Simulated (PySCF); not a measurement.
CH4OSe2, SMILES CO[Se][SeH]. Atoms are numbered in the order given.

```xyz
8

Se     0.4538    -0.1929     0.8635
O      1.6919    -0.6531    -0.3555
C      1.3475    -1.7383    -1.1924
H      0.4940    -1.4851    -1.8483
H      2.2257    -1.9430    -1.8235
H      1.0957    -2.6452    -0.6131
Se    -1.1438     0.8421    -0.4234
H     -1.9765    -0.3433    -0.6807
```
Charge 0, spin multiplicity 1.

Coordinates come from a ωB97X-D3(BJ)/def2-SVP optimisation. One conformer was computed; it need not be the lowest.

Method: PBE/def2-TZVP in PySCF.

ESP charges are fitted to the potential on shells at 1.4 to 2.0 van der Waals radii. Atomic charges (e):

```csv
atom,Mulliken,meta-Löwdin,IAO,ESP fit
Se1,0.13,0.29,0.30,0.04
O2,-0.28,(withheld),-0.51,-0.16
C3,-0.20,(withheld),-0.22,-0.23
H4,0.11,(withheld),0.13,0.08
H5,0.13,(withheld),0.16,0.14
H6,0.12,(withheld),0.13,0.11
Se7,-0.14,-0.07,-0.06,-0.08
H8,0.13,0.06,0.05,0.11
```

Q: Some entries are withheld; supply them. (An estimate is asked for; the answer gives what the named calculation found.)

A: 
- O2, meta-Löwdin: -0.49
- C3, meta-Löwdin: -0.15
- H4, meta-Löwdin: 0.11
- H5, meta-Löwdin: 0.13
- H6, meta-Löwdin: 0.11

Computed Mayer and Wiberg (Löwdin basis) orders of the bonds:
```json
[
 {"bond": "Se1–O2", "Mayer": "0.99", "Wiberg": "1.49"},
 {"bond": "O2–C3", "Mayer": "0.99", "Wiberg": "1.59"},
 {"bond": "C3–H4", "Mayer": "0.95", "Wiberg": "0.94"},
 {"bond": "C3–H5", "Mayer": "0.95", "Wiberg": "0.93"},
 {"bond": "C3–H6", "Mayer": "0.96", "Wiberg": "0.94"},
 {"bond": "Se1–Se7", "Mayer": "1.26", "Wiberg": "1.83"},
 {"bond": "Se7–H8", "Mayer": "0.94", "Wiberg": "1.04"}
]
```
